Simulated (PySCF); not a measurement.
Excitations are Tamm–Dancoff values on a coarser integration grid. The basis has no diffuse functions, so Rydberg states are missing or too high.

## C$_{6}$H$_{18}$InN$_{3}$, SMILES `[N](C)([In]([N](C)C)[N](C)C)C` (charge 0, multiplicity 1)

Method: PBE-D3(BJ)/def2-TZVP // PBE0-D3(BJ)/def2-SVP (PySCF).

The HOMO is -4.39 eV and the dipole moment is 0.28 D. The HOMO–LUMO gap is 2.77 eV and the LUMO comes out as -1.62 eV. The S1 excitation (TDA) is 2.94 eV. The S1 oscillator strength is 0.010 and the brightest of the four lowest singlets (TDA) is 3.87 eV. The T1 excitation (TDA) is 2.61 eV and the S1–T1 gap (TDA) comes out as 0.33 eV. The total energy is -593.4599 Ha and the cost comes out as about 70 core-minutes (a rough figure).

```xyz
28

C      1.6153     2.5861    -0.1746
N      0.3221     1.9810    -0.3206
C     -0.6513     2.8397    -0.9331
In    -0.0008     0.0011     0.0074
N      1.5812    -1.2653     0.1694
C      2.8119    -1.0670    -0.5423
C      1.4824    -2.5485     0.8046
N     -1.8804    -0.6687     0.3950
C     -2.2908    -2.0224     0.1514
C     -2.9658     0.2154     0.7113
H      2.0752     2.8715    -1.1462
H      1.5645     3.5147     0.4323
H      2.3190     1.9100     0.3353
H     -0.3570     3.1637    -1.9552
H     -0.8117     3.7678    -0.3442
H     -1.6285     2.3403    -1.0227
H      2.9658    -1.8125    -1.3529
H      3.6936    -1.1469     0.1285
H      2.8501    -0.0707    -1.0097
H      1.5212    -3.3956     0.0850
H      2.3121    -2.7112     1.5245
H      0.5441    -2.6435     1.3728
H     -2.7991    -2.4646     1.0345
H     -1.4299    -2.6676    -0.0832
H     -3.0036    -2.1099    -0.6974
H     -3.5232    -0.1282     1.6082
H     -3.7124     0.2993    -0.1087
H     -2.6040     1.2319     0.9308
```
